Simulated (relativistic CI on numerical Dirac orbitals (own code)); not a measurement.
## Forbidden lines of Bk57+

Method of calculation: Dirac-Coulomb-Breit CI, KLI orbitals optimised for each configuration, a model potential for QED, unscaled Slater integrals (own radial code, finite nucleus).

CI space (outside the closed core [Ar] 3d10): 4s2.4p6.4d4, 4s2.4p6.4d3.4f, 4s2.4p5.4d5, 4s2.4p5.4d4.4f, 4s.4p6.4d5, 4s.4p6.4d4.4f, 4s2.4p6.4d2.4f.5s, 4s2.4p6.4d3.5s, 4s2.4p6.4d3.5p, 4s2.4p6.4d3.5d, 4s2.4p5.4d4.5s, 4p6.4d5.4f, 4s2.4p6.4d3.5f, 4s.4p6.4d3.4f.5s, 4s2.4p6.4d2.5s.5p, 4s2.4p6.4d3.6s, 4s2.4p6.4d3.6p, 4p6.4d5.5p, 4p6.4d6, 4p5.4d7, 4p5.4d6.4f, 4s2.4p6.4d2.5s2, 4s2.4p6.4d.4f.5s2, 4s2.4p5.4d2.4f.5s2, 4s.4p6.4d2.4f.5s2. Double excitations out of closed p, d and f shells are left out; levels of such configurations are missing from the list, as are those of other unlisted configurations, and high levels can miss mixing partners. These lack a partner that the ground configuration has and come out too high: 4s2.4p5.4d4.5s.

| λ vac (Å) | Lower | Upper | Type | A (s⁻¹) | log gf |
| --- | --- | --- | --- | --- | --- |
| 132.27 | 4s2.4p6.4d4 3H_5 [10] | 4s2.4p6.4d4 1G_4 [30] | M1 | 1.55e+06 | -4.44 |
| 139.49 | 4s2.4p6.4d4 3F_3 [13] | 4s2.4p6.4d4 1G_4 [30] | M1 | 1.31e+06 | -4.46 |
| 142.31 | 4s2.4p6.4d4 3F_3 [5] | 4s2.4p6.4d4 3F_4 [17] | M1 | 1.17e+06 | -4.49 |
| 146.44 | 4s2.4p6.4d4 3F_3 [5] | 4s2.4p6.4d4 3F_2 [16] | M1 | 3.19e+06 | -4.29 |
| 146.57 | 4s2.4p6.4d4 3D_1 [22] | 4s2.4p6.4d4 1D_2 [33] | M1 | 3.94e+06 | -4.20 |
| 149.65 | 4s2.4p6.4d4 5D_4 [20] | 4s2.4p6.4d4 3F_4 [32] | M1 | 5.48e+06 | -3.78 |
| 150.43 | 4s2.4p6.4d4 5D_2 [6] | 4s2.4p6.4d4 3D_1 [22] | M1 | 4.48e+06 | -4.34 |
| 151.00 | 4s2.4p6.4d4 3F_3 [21] | 4s2.4p6.4d4 3F_4 [32] | M1 | 3.43e+06 | -3.98 |
| 151.18 | 4s2.4p6.4d4 5D_0 [7] | 4s2.4p6.4d4 3D_1 [22] | M1 | 3.97e+06 | -4.39 |
| 153.28 | 4s2.4p6.4d4 3H_4 [8] | 4s2.4p6.4d4 3G_5 [23] | M1 | 7.89e+05 | -4.51 |
| 156.64 | 4s2.4p6.4d4 3F_3 [13] | 4s2.4p6.4d4 3D_3 [26] | M1 | 2.06e+06 | -4.28 |
| 156.83 | 4s2.4p6.4d4 5D_2 [6] | 4s2.4p6.4d4 3F_3 [21] | M1 | 5.24e+06 | -3.87 |
| 158.12 | 4s2.4p6.4d4 3F_4 [3] | 4s2.4p6.4d4 3F_3 [13] | M1 | 1.95e+06 | -4.29 |
| 158.89 | 4s2.4p6.4d4 3H_5 [10] | 4s2.4p6.4d4 3H_6 [24] | M1 | 2.05e+06 | -4.00 |
| 159.55 | 4s2.4p6.4d4 3H_5 [10] | 4s2.4p6.4d4 3G_5 [23] | M1 | 1.23e+06 | -4.29 |
| 162.92 | 4s2.4p6.4d4 3H_4 [8] | 4s2.4p6.4d4 5D_4 [20] | M1 | 5.79e+06 | -3.68 |
| 162.99 | 4s2.4p6.4d4 1I_6 [11] | 4s2.4p6.4d4 3H_6 [24] | M1 | 1.76e+06 | -4.04 |
| 163.14 | 4s2.4p6.4d4 5D_1 [2] | 4s2.4p6.4d4 5D_0 [7] | M1 | 9.19e+06 | -4.44 |
| 163.39 | 4s2.4p6.4d4 5D_3 [9] | 4s2.4p6.4d4 3F_3 [21] | M1 | 3.09e+06 | -4.06 |
| 163.75 | 4s2.4p6.4d4 3F_4 [17] | 4s2.4p6.4d4 3F_3 [29] | M1 | 2.19e+06 | -4.21 |
| 164.02 | 4s2.4p6.4d4 5D_1 [2] | 4s2.4p6.4d4 5D_2 [6] | M1 | 5.74e+06 | -3.94 |
| 164.70 | 4s2.4p6.4d4 3F_3 [5] | 4s2.4p6.4d4 3G_4 [14] | M1 | 7.85e+05 | -4.54 |
| 165.01 | 4s2.4p6.4d4 5D_3 [9] | 4s2.4p6.4d4 5D_4 [20] | M1 | 1.92e+06 | -4.15 |
| 165.90 | 4s2.4p6.4d4 5D_2 [4] | 4s2.4p6.4d4 3D_1 [12] | M1 | 3.78e+06 | -4.33 |
| 168.55 | 4s2.4p6.4d4 3F_4 [3] | 4s2.4p6.4d4 3H_5 [10] | M1 | 2.03e+06 | -4.02 |
| 172.30 | 4s2.4p6.4d4 3G_4 [14] | 4s2.4p6.4d4 3G_5 [23] | M1 | 1.73e+06 | -4.07 |
| 176.16 | 4s2.4p6.4d4 3F_4 [3] | 4s2.4p6.4d4 3H_4 [8] | M1 | 3.83e+06 | -3.79 |
| 176.17 | 4s2.4p6.4d4 3P_0 [1] | 4s2.4p6.4d4 5D_1 [2] | M1 | 4.24e+06 | -4.23 |
| 179.92 | 4s2.4p6.4d4 5D_2 [4] | 4s2.4p6.4d4 5D_3 [9] | M1 | 1.72e+06 | -4.23 |
| 184.20 | 4s2.4p6.4d4 3F_3 [5] | 4s2.4p6.4d4 5D_3 [9] | M1 | 2.48e+06 | -4.05 |

Terms are leading LS components. Brackets give the number of a level in order of energy, since labels repeat. The list gives strong lines, with weight on those to low levels, among the lowest 400 of 8791 levels, so that lines to higher ones, which can be the strongest, are missing. Levels whose partners in the same complex of configurations lie outside the list can be far off, and so can their lines. Rates are taken at the computed energies, electric ones in the length gauge.

At this charge energies of transitions that change n are usually good to better than 1 %, and those within a shell (Δn = 0) to a few per cent.

LS names give the leading component of a level, which can be under half, so a name can repeat, a term be missing and a line seem to break the LS rules.

Time and hardware: the calculation behind this took 11 s of wall time on one thread of Arm Neoverse V2. The host was shared, so the time is rough.
